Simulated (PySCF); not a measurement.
C5H5Tl (SMILES [Tl+].c1cc[cH-]c1), singlet, at a GFN2-xTB geometry (such geometries of metal compounds can be far from the true shape) (core potentials on Tl); DF-HF/def2-SVP run with PySCF.

Input for PySCF:
```python
from pyscf import gto, scf

mol = gto.M(
    atom='''
Tl    0.50146361    0.04908162   -0.51174752
C    -0.66371181   -1.14674231    1.54258766
C    -1.67374991   -1.00646535    0.56630088
C    -1.95425989    0.36972106    0.42341775
C    -1.11758649    1.07997407    1.31139789
C    -0.31998391    0.14274817    2.00308293
H    -0.33825437   -2.07553748    1.97883389
H    -2.24523331   -1.81069084    0.13557836
H    -2.77484365    0.78758589   -0.13418882
H    -1.19518189    2.12856257    1.54234143
H     0.31071309    0.35905501    2.84826128
''',
    basis='def2-svp',
    ecp={'Tl': 'def2-svp'},
    verbose=4,
)

mf = scf.RHF(mol)
mf = mf.density_fit(auxbasis='def2-universal-jkfit')
mf.kernel()
mf.analyze()
```

What the program printed (banner, timings and long lists left out):

```
PySCF version 2.14.0

[INPUT] verbose = 4
[INPUT] num. atoms = 11
[INPUT] num. electrons = 56
[INPUT] charge = 0
[INPUT] spin (= nelec alpha-beta = 2S) = 0
[INPUT] symmetry False subgroup None
[INPUT] Mole.unit = angstrom
[INPUT] Symbol           X                Y                Z      unit          X                Y                Z       unit  Magmom
[...]
nuclear repulsion = 291.780776817257
number of shells = 55
number of NR pGTOs = 216
number of NR cGTOs = 121
basis = def2-svp
ecp = {'Tl': 'def2-svp'}

******** <class 'pyscf.df.df_jk.DFRHF'> ********
method = DFRHF
initial guess = minao
damping factor = 0
level_shift factor = 0
DIIS = <class 'pyscf.scf.diis.CDIIS'>
diis_start_cycle = 1
diis_space = 8
diis_damp = 0
SCF conv_tol = 1e-09
SCF conv_tol_grad = None
SCF max_cycles = 50
direct_scf = False
Set gradient conv threshold to 3.16228e-05
Initial guess from minao.
******** <class 'pyscf.df.df.DF'> ********
auxbasis = def2-universal-jkfit
init E= -342.84931844646
[...]
cycle= 1 E= -362.937854616158  delta_E= -20.1  |g|= 1.45  |ddm|= 12.5
[...]
cycle= 2 E= -363.455392771589  delta_E= -0.518  |g|= 0.82  |ddm|= 4.41
[...]
cycle= 3 E= -363.613567546938  delta_E= -0.158  |g|= 0.0788  |ddm|= 1.41
[...]
cycle= 4 E= -363.61652344951  delta_E= -0.00296  |g|= 0.0361  |ddm|= 0.216
[...]
cycle= 5 E= -363.616979479582  delta_E= -0.000456  |g|= 0.00983  |ddm|= 0.0743
[...]
cycle= 6 E= -363.617064905688  delta_E= -8.54e-05  |g|= 0.0027  |ddm|= 0.0414
[...]
cycle= 7 E= -363.617071141215  delta_E= -6.24e-06  |g|= 0.00071  |ddm|= 0.00935
[...]
cycle= 8 E= -363.617071691075  delta_E= -5.5e-07  |g|= 0.0001  |ddm|= 0.00331
[...]
cycle= 9 E= -363.617071696694  delta_E= -5.62e-09  |g|= 2e-05  |ddm|= 0.000284
[...]
cycle= 10 E= -363.617071696994  delta_E= -3e-10  |g|= 4.6e-06  |ddm|= 8.32e-05
[...]
Extra cycle  E= -363.617071697012  delta_E= -1.8e-11  |g|= 1.82e-06  |ddm|= 1.28e-05
converged SCF energy = -363.617071697012
**** SCF Summaries ****
Total Energy =                        -363.617071697011966
Nuclear Repulsion Energy =             291.780776817257333
One-electron Energy =                -1140.636729711000271
Two-electron Energy =                  485.238881196730972
Two-electron Coulomb Energy =          526.945927969572836
DFT Exchange-Correlation Energy =      -41.707046772841863
HOMO-LUMO gap [eV] =                    10.276973233973042
**** MO energy ****
[...]
Dipole moment(X, Y, Z, Debye):  0.70621,  0.06912, -0.72069
```
